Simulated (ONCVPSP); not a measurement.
**Building the ONCV potential for vanadium (LDA (Perdew-Wang 92), scalar-relativistic).**

```json
{
 "Element": "V (Z = 23)",
 "Generator": "ONCVPSP 4.0.1",
 "Type": "optimised norm-conserving Vanderbilt (ONCV)",
 "Functional": "LDA (Perdew-Wang 92)",
 "Relativity": "scalar-relativistic",
 "Frozen core": "[Ne] 3s2",
 "Valence charge": "11",
 "Reference configuration": "3p6 3d4 4s1",
 "Partial waves": "4s: rc 1.00 bohr, ncon 4, nbas 8, qcut 6.4 1/bohr, 2 projectors, debl 1.3 Ha; 3p: rc 1.45 bohr, ncon 4, nbas 8, qcut 10.7 1/bohr, 2 projectors, debl 0.9 Ha; 3d: rc 2.10 bohr, ncon 4, nbas 9, qcut 8.5 1/bohr, 3 projectors, debl 1.4 Ha",
 "Local potential": "polynomial inside 0.85 bohr (lpopt 5, dvloc0 4 Ha)",
 "Core correction": "Teter function, fcfact 1.5, rcfact 1.1"
}
```

All-electron outer shells of the reference configuration (LDA (PZ), scalar-relativistic, ld1.x):

```csv
shell,level (eV),outermost node (bohr),outermost maximum (bohr)
3s,-66.17,0.38,0.82
3p,-40.44,0.35,0.85
4s,-4.05,1.19,2.86
3d,-2.63,–,0.92
```

Problem. Does this generation succeed?

Solution. No. ONCVPSP 4.0.1 stopped with "oncvpsp: lschvkbb ERROR 1 0 100": the bound-state solver with the separable projectors failed. The 4s radius of 1.00 bohr lies inside the outermost node of the all-electron wave at 1.19 bohr.

The ONCVPSP run behind this lasted 1.9 s of wall time on one thread (processor not recorded).
